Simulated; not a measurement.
Values are calculated unless marked as measured or tabulated.
Species: No III. Configuration: [Rn] 5f13.75 7p0.25 (fractional occupations, a model configuration). Level of theory: scalar-relativistic Kohn-Sham, LDA (Slater exchange, Perdew-Wang correlation), spin-polarised, spherical densities, point nucleus; open shells are filled with parallel spins first (spin-orbit coupling, left out, can overturn this in heavy ions) (a radial shooting solver on a logarithmic mesh with Libxc functionals).

Local quantities along the radius. ELF = 1/(1 + alpha^2) is the electron localisation function; alpha = (tau - tau_W)/tau_unif compares the Pauli kinetic energy density with that of the uniform gas (summed over spins). tau is taken from the large components.

```
   r/bohr * ELF (the largest magnitude, 1, reaches the edge; | marks zero)
0.0004936 |                                                      *
0.0006798 |                                                      *
0.0009436 |                                                      *
 0.001299 |                                                      *
 0.001804 |                                                      *
 0.002484 |                                                      *
 0.003449 |                                                      *
 0.004749 |                                                     *
 0.006593 |                                                   *
 0.009079 |                                           *
   0.0126 |                        *
  0.01736 |                  *
  0.02409 |                              *
  0.03318 |                                        *
  0.04606 |                                 *
  0.06343 |                  *
  0.08806 |                               *
   0.1213 |                                    *
   0.1683 |                 *
   0.2318 |                                 *
   0.3218 |                                  *
   0.4432 |               *
   0.6103 |                                  *
   0.8472 |                           *
    1.167 |                         *
     1.62 |                           *
     2.23 |             *
    3.096 |*
    4.264 |*
    5.919 |  *
    8.152 *
```

On this mesh the ELF has minima near r = 0.017, 0.063, 0.17, 0.44, 0.99 bohr, which separate the shells, and maxima near 0.033 (0.75), 0.10 (0.69), 0.27 (0.71), 0.61 (0.63), 1.4 (0.52).

Self-consistent cycle (total energy in hartree, residual of the potential): 1: -36548.94038, 3e+01; 2: -36572.91087, 1e+01; 3: -36574.79980, 2e+00; 4: -36573.56452, 1e+00; 5: -36573.99251, 3e-01; 6: -36574.01654, 6e-02; 7: -36574.01847, 8e-03; 8: -36574.01855, 7e-03; 9: -36574.01864, 2e-03; 10: -36574.01864, 5e-04; 11: -36574.01864, 3e-05; 12: -36574.01864, 6e-06; 13: -36574.01864, 1e-07; 14: -36574.01864, 3e-08; 15: -36574.01864, 2e-08.

The run behind this took 0.53 s (wall time) on one thread of Arm Neoverse N1. The host was shared with other jobs.
